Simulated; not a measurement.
Values are calculated unless marked as measured or tabulated.
Initial-state core-level shifts of the mendelevium ion Md2+ when its valence configuration changes from [Rn] 5f13. Code: a radial shooting solver on a logarithmic mesh with Libxc functionals. Model: scalar-relativistic Kohn-Sham, BLYP, spin-polarised, spherical densities, point nucleus; open shells are filled with parallel spins first (spin-orbit coupling, left out, can overturn this in heavy ions). Shifts are changes of the shell-averaged eigenvalues in eV (positive: less bound).

5f12 7p1: 2s -9.068; 2p -9.059; 4p -9.310; 6p -6.266
5f12 6d0.5 7p0.5: 2s -7.415; 2p -7.406; 4p -7.676; 6p -4.680
5f12.5 7p0.5: 2s -4.448; 2p -4.444; 4p -4.566; 6p -3.134
5f11.5 7p1.5: 2s -13.837; 2p -13.822; 4p -14.206; 6p -9.382
5f12 6d1: 2s -5.776; 2p -5.767; 4p -6.054; 6p -3.092
5f10 6d1 7s2: 2s -22.062; 2p -22.033; 4p -22.891; 6p -12.371
5f11 7p2: 2s -18.741; 2p -18.720; 4p -19.241; 6p -12.477
5f10.5 6d2 7p0.5: 2s -16.658; 2p -16.632; 4p -17.393; 6p -9.045
5f10 6d1 7s1 7p1: 2s -23.626; 2p -23.595; 4p -24.457; 6p -13.826

Time and hardware: 10 timed runs behind this took 0.36 to 0.41 s of wall time each (median 0.39 s), on one thread of Arm Neoverse V2. The hosts were shared, so the times are rough.
